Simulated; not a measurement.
In(OH)3(OH2) (H5InO4), SMILES O.[In]([OH])([OH])[OH] (of its parts, which are bonded in the computed structure), neutral, multiplicity 1.

Geometry optimised at PBE-D3(BJ)/def2-SVP. The structure was generated by enumeration; whether it is a known compound was not checked. The def2 effective core potentials stand for the cores of In; spin–orbit coupling is left out. Other conformers were not sampled.

Two levels are set side by side: PBE/def2-SVPD and PBE0/def2-SVPD. Energy differences of separate SCF runs at the same geometry; the states with an electron removed or added have multiplicity 2 and 2. Differences are taken from unrounded values.

```json
[
 {"quantity": "vertical ionisation energy (eV)", "PBE0": "10.57"},
 {"quantity": "vertical electron affinity (eV)", "PBE0": "0.42"},
 {"quantity": "vertical singlet–triplet gap (eV)", "PBE0": "4.76"}
]
```

Task: What does PBE give, and how far is it from PBE0? (An estimate is asked for; the answer gives what the named calculation found.)

Result: 
```json
[
 {"quantity": "vertical ionisation energy (eV)", "PBE": "9.84", "PBE minus PBE0": "-0.73"},
 {"quantity": "vertical electron affinity (eV)", "PBE": "0.60", "PBE minus PBE0": "0.18"},
 {"quantity": "vertical singlet–triplet gap (eV)", "PBE": "4.02", "PBE minus PBE0": "-0.74"}
]
```
